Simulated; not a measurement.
Question: These are the eigenvalues of the occupied orbitals of an atom or ion with whole-number occupations (eV). Calculated with a radial shooting solver on a logarithmic mesh with Libxc functionals: scalar-relativistic Kohn-Sham, PBEsol, spin-unpolarised, spherical densities, point nucleus.

| orbital | eigenvalue |
|---|---|
| 1s | -142989.5 |
| 2s | -27661.46 |
| 2p | -22181.69 |
| 3s | -7193.857 |
| 3p | -5703.661 |
| 3d | -4587.304 |
| 4s | -1947.476 |
| 4p | -1463.199 |
| 4d | -1038.000 |
| 4f | -607.9087 |
| 5s | -478.4921 |
| 5p | -322.9887 |
| 5d | -176.9549 |
| 6s | -97.3883 |
| 6p | -59.5962 |
| 5f | -43.3797 |
| 7p | -19.6448 |

Which element is it, and in what charge state? The configuration may be excited.

Answer: Z = 100, fermium, charge +3: Fm3+ in [Rn] 5f10 7p1. The list shows which subshells hold electrons but not how many an open one holds; the 1s level, -5254.8 hartree, gives Z - s = 102.5 by -(Z - s)^2/2, which with screening and relativity narrows Z to a few neighbours, and the depths of the outer levels then fix element, charge and occupations together.

Cost: the calculation behind this took 0.27 s (wall time) on one thread (processor not recorded).
